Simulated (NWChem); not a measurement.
```
         SMILES  formula  geometry optimised at
-  ------------  -------  ---------------------
A      F[SiH2]F   SiH2F2          PBE0/def2-SVP
B   F[SiH](F)Br  SiHBrF2          PBE0/def2-SVP
C  [SiH](F)(F)I   SiHIF2          PBE0/def2-SVP
D  [SiH](F)(F)F    SiHF3          PBE0/def2-SVP
```

Task: Rank by lowest singlet excitation energy, lowest first, as NWChem gives it at CAM-B3LYP/def2-SVPD, TDA; def2 core potentials past Kr.

Result: C (6.14 eV), B (7.69 eV), A (8.55 eV), D (10.70 eV)
